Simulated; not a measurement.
Reaction (substitution at a C–C bond): `CC(Cl)C=N` + `[OH][Ti]([F])([F])[SeH]` → `C[O][Ti]([F])([F])[SeH]` + `N=CCCl`

Calculated with an electronic-structure code (gas phase, PBE0-D4/def2-TZVP geometries, no zero-point term in ΔE). CCSD(T)/CBS is the MP2 limit (def2-TZVPP, def2-QZVPP) plus CCSD(T) − MP2 in def2-TZVPP, frozen cores. DFT in def2-TZVPP. B3LYP here is the variant with VWN-RPA as its local correlation; programs differ in this. For Se, Ti outer-core shells are correlated without core-valence functions, which leaves a few kJ/mol of doubt a bond. Scalar relativity is left out up to krypton. One conformer a species, not always the lowest.

```json
{"level": "PBE-D4", "ΔE (kcal/mol)": "9.9", "difference from CCSD(T)/CBS": "-1.6"}
{"level": "r2SCAN-D4", "ΔE (kcal/mol)": "10.8", "difference from CCSD(T)/CBS": "-0.7"}
{"level": "PBE0-D4", "ΔE (kcal/mol)": "10.7", "difference from CCSD(T)/CBS": "-0.8"}
{"level": "B3LYP-D4", "ΔE (kcal/mol)": "9.5", "difference from CCSD(T)/CBS": "-2.0"}
{"level": "ωB97X-V", "ΔE (kcal/mol)": "10.9", "difference from CCSD(T)/CBS": "-0.6"}
{"level": "ωB97M-V", "ΔE (kcal/mol)": "11.9", "difference from CCSD(T)/CBS": "0.4"}
{"level": "B2PLYP", "ΔE (kcal/mol)": "9.5", "difference from CCSD(T)/CBS": "-2.0"}
{"level": "PBE", "ΔE (kcal/mol)": "9.4", "difference from CCSD(T)/CBS": "-2.1"}
{"level": "r2SCAN", "ΔE (kcal/mol)": "10.7", "difference from CCSD(T)/CBS": "-0.8"}
{"level": "PBE0", "ΔE (kcal/mol)": "10.3", "difference from CCSD(T)/CBS": "-1.2"}
{"level": "B3LYP", "ΔE (kcal/mol)": "8.7", "difference from CCSD(T)/CBS": "-2.8"}
{"level": "HF/def2-TZVPP", "ΔE (kcal/mol)": "9.3", "difference from CCSD(T)/CBS": "-2.2"}
{"level": "MP2/def2-TZVPP", "ΔE (kcal/mol)": "11.7", "difference from CCSD(T)/CBS": "0.2"}
{"level": "SCS-MP2/def2-TZVPP", "ΔE (kcal/mol)": "10.8", "difference from CCSD(T)/CBS": "-0.7"}
{"level": "CCSD/def2-TZVPP", "ΔE (kcal/mol)": "11.0", "difference from CCSD(T)/CBS": "-0.5"}
{"level": "CCSD(T)/def2-TZVPP", "ΔE (kcal/mol)": "10.7", "difference from CCSD(T)/CBS": "-0.8"}
{"level": "HF/def2-QZVPP", "ΔE (kcal/mol)": "9.3", "difference from CCSD(T)/CBS": "-2.2"}
{"level": "MP2/def2-QZVPP", "ΔE (kcal/mol)": "12.1", "difference from CCSD(T)/CBS": "0.6"}
{"level": "SCS-MP2/def2-QZVPP", "ΔE (kcal/mol)": "11.2", "difference from CCSD(T)/CBS": "-0.3"}
{"level": "HF/CBS(def2)", "ΔE (kcal/mol)": "9.3", "difference from CCSD(T)/CBS": "-2.2"}
{"level": "MP2/CBS(def2)", "ΔE (kcal/mol)": "12.5", "difference from CCSD(T)/CBS": "1.0"}
{"level": "CCSD/CBS(def2)", "ΔE (kcal/mol)": "11.8", "difference from CCSD(T)/CBS": "0.3"}
{"level": "CCSD(T)/CBS", "ΔE (kcal/mol)": "11.5", "difference from CCSD(T)/CBS": "0"}
```

Largest T1 diagnostic among the species: 0.023, so the coupled-cluster value is less sure than usual.

In def2-TZVPP, CCSD(T) changes the Hartree–Fock value by +1.4 kcal/mol (the triples alone add −0.3 kcal/mol) and MP2 changes it by +2.4 kcal/mol. From PBE to PBE0 (25 % exact exchange), in def2-TZVPP and without D4, ΔE moves by +0.9 kcal/mol.

CCSD(T)/CBS has its own doubt, a few kJ/mol and more with outer-core shells, so smaller differences from it don't rank the levels.

Wall times of runs on species here (7 to 11 atoms): PBE0-D4/def2-TZVPP single point (4 runs), 1.9 to 6 s each on 2 to 4 threads, plus one NVIDIA H100 GPU for one of the runs; B3LYP-D4/def2-TZVPP single point (4 runs), 3.1 to 8.5 s each on 2 to 4 threads, plus one NVIDIA H100 GPU for one of the runs; wB97X-V/def2-TZVPP single point (4 runs), 4.4 to 14 s each on 2 to 4 threads, plus one NVIDIA H100 GPU for one of the runs; wB97M-V/def2-TZVPP single point (4 runs), 8 to 20 s each on 2 to 4 threads, plus one NVIDIA H100 GPU for one of the runs; CCSD(T)/def2-TZVPP single point (4 runs), 3.8 s to 2.1 min each on 2 to 4 threads, plus one NVIDIA H100 GPU for 2 of the runs; PBE0-D4/def2-TZVP vibrational analysis, 96 s on 2 threads. They ran on AMD EPYC 7R13 or Arm Neoverse V1. The hosts and some GPUs were shared, and the program was a development build.
